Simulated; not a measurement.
Program: an electronic-structure code. Geometries: PBE0-D4/def2-TZVP. ΔE: electronic, gas phase. CCSD(T)/CBS adds triple-zeta CCSD(T) − MP2 to the extrapolated MP2 energy (def2 sets, frozen cores). This one scheme is used for every species. Functionals use def2-TZVPP. One conformer a species, not always the lowest.

`O=C1O[SiH]1F` + NH₃ → `N[SiH]1OC1=O` + H–F  (ligand exchange at the Si–F bond)

```json
{"level": "BLYP", "ΔE (kcal/mol)": "15.9"}
{"level": "MP2/def2-QZVPP", "ΔE (kcal/mol)": "12.6"}
```

(1) What does CCSD(T)/CBS give? (Best estimate.)

(2) What do rigid-rotor, harmonic-oscillator terms from PBE0-D4/def2-TZVP frequencies (298.15 K, 1 bar) make of the CCSD(T)/CBS value? (Best estimate.)

Largest T1 diagnostic among the species: 0.017.

Answers

(1) Computed: +12.7 kcal/mol. The listed levels differ from it by 3.2, -0.1 kcal/mol.

(2) The calculation gave: ΔZPE = -1.0 kcal/mol, ΔH = +12.0 kcal/mol, ΔS = -5 J/(mol·K), ΔG = +12.4 kcal/mol.

From r2SCAN to r2SCAN0 (25 % exact exchange), in def2-TZVPP and without D4, ΔE moves by −1.0 kcal/mol. The D4 term adds −1.1 kcal/mol with B3LYP and −0.6 kcal/mol with PBE0; it sums over pairs of atoms, weighted by their polarisabilities, and B3LYP, whose exchange is more repulsive, gets the larger term.

B3LYP here is the variant with VWN-RPA as its local correlation; programs differ in this.

CCSD(T)/CBS has its own doubt, a few kJ/mol and more with outer-core shells, so smaller differences from it don't rank the levels.

Wall times of runs on species here (2 to 8 atoms): PBE0-D4/def2-TZVPP single point (4 runs), 0.15 to 2.5 s each; MP2/def2-QZVPP single point (2 runs), 15 to 17 s each; PBE0-D4/def2-TZVP relaxation (4 runs), 0.76 to 39 s each; PBE0-D4/def2-TZVP vibrational analysis (4 runs), 1.2 to 94 s each. They ran on 2 threads of various AMD EPYC, Arm Neoverse and Intel Xeon processors (where recorded). Some hosts were shared with other jobs. The program was a development build.
